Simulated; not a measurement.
The numbers below are computed, except where a source is named.
Cf, 98 electrons, occupied as [Rn] 5f10 7s2. Level of theory: scalar-relativistic Kohn-Sham, PBE, spin-polarised, spherical densities, finite nucleus; open shells are filled with parallel spins first (spin-orbit coupling, left out, can overturn this in heavy ions); Fermi nuclear charge, rms radius 5.84 fm (estimated from 0.836 A^(1/3) + 0.57 fm); hard spherical wall at 20 bohr (a radial shooting solver on a logarithmic mesh with Libxc functionals).

Unscreened Slater integrals over Kohn-Sham orbitals (eV). They are taken over the spin-up orbitals. Empty in this configuration: 6d.

| integral | value |
|---|---|
| F0(7s,7s) | 6.2951 |
| F0(7s,5f) | 8.0596 |
| G3(7s,5f) | 0.41293 |
| F0(7s,6p) | 7.8531 |
| G1(7s,6p) | 0.72365 |
| F0(7s,6d) | 6.4072 |
| G2(7s,6d) | 2.7702 |
| F0(5f,5f) | 21.124 |
| F2(5f,5f) | 10.309 |
| F4(5f,5f) | 6.6815 |
| F6(5f,5f) | 4.8893 |
| F0(5f,6p) | 16.761 |
| F2(5f,6p) | 7.3171 |
| G2(5f,6p) | 4.8678 |
| G4(5f,6p) | 3.5565 |
| F0(5f,6d) | 9.0714 |
| F2(5f,6d) | 2.2714 |
| F4(5f,6d) | 1.1112 |
| G1(5f,6d) | 1.2760 |
| G3(5f,6d) | 0.89929 |
| G5(5f,6d) | 0.66166 |
| F0(6p,6p) | 14.862 |
| F2(6p,6p) | 8.0805 |
| F0(6p,6d) | 8.7713 |
| F2(6p,6d) | 3.3197 |
| G1(6p,6d) | 3.2387 |
| G3(6p,6d) | 1.9865 |
| F0(6d,6d) | 6.6693 |
| F2(6d,6d) | 3.1410 |
| F4(6d,6d) | 1.9771 |

Derived for the open shells (J is the average intra-shell exchange parameter used in DFT+U). 5f: F4/F2 = 0.648, F6/F2 = 0.474, J = (286 F2 + 195 F4 + 250 F6)/6435 = 0.8506 eV.

The run behind this took 0.4 s of wall time on one thread (processor not recorded).
